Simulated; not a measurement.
Reaction (substitution at a C–Si bond): `C=C[SiH](Br)C=C` + `BS` → `BSC=C` + `C=C[SiH2]Br`

Isolated molecules relaxed with PBE0-D4/def2-TZVP; ΔE leaves out vibrations. CBS: MP2 limit from def2 TZ/QZ plus the TZ coupled-cluster correction, frozen cores. This one scheme is used for every species. DFT in def2-TZVPP. HSE06 is defined as in plane-wave codes. For Br outer-core shells are correlated without core-valence functions, which leaves a few kJ/mol of doubt a bond. Scalar relativity is left out up to krypton. One conformer a species, not always the lowest.

Is it downhill or uphill in electronic energy at CCSD(T)/CBS, and by how much? (Best estimate.)

The calculation gave: Uphill: ΔE = +9.9 kcal/mol.

What do these levels give: PBE0-D4, ωB97X-V, r2SCANh, HSE06, LC-ωPBE, HF/def2-SVP? (An estimate is asked.)

The program gave: PBE0-D4 8.5, ωB97X-V 9.3, r2SCANh 8.2, HSE06 7.7, LC-ωPBE 8.9, HF/def2-SVP 11.0 kcal/mol.

Largest T1 diagnostic among the species: 0.015.

From PBE to PBE0 (25 % exact exchange), in def2-TZVPP and without D4, ΔE moves by +1.0 kcal/mol. Leaving LDA and LC-ωPBE aside and taking each functional with its dispersion term where it has one, the values, not all of them listed here, spread over 2.3 kcal/mol, from PBE-D4 to BHLYP-D4.

Wall times of runs on species here: PBE0-D4/def2-TZVP vibrational analysis (4 runs), 8 s to 1.8 min each. They ran on 2 to 4 threads of various AMD EPYC and Intel Xeon processors, plus one NVIDIA H100 GPU for one of the runs. Shared hosts and GPUs; development build.
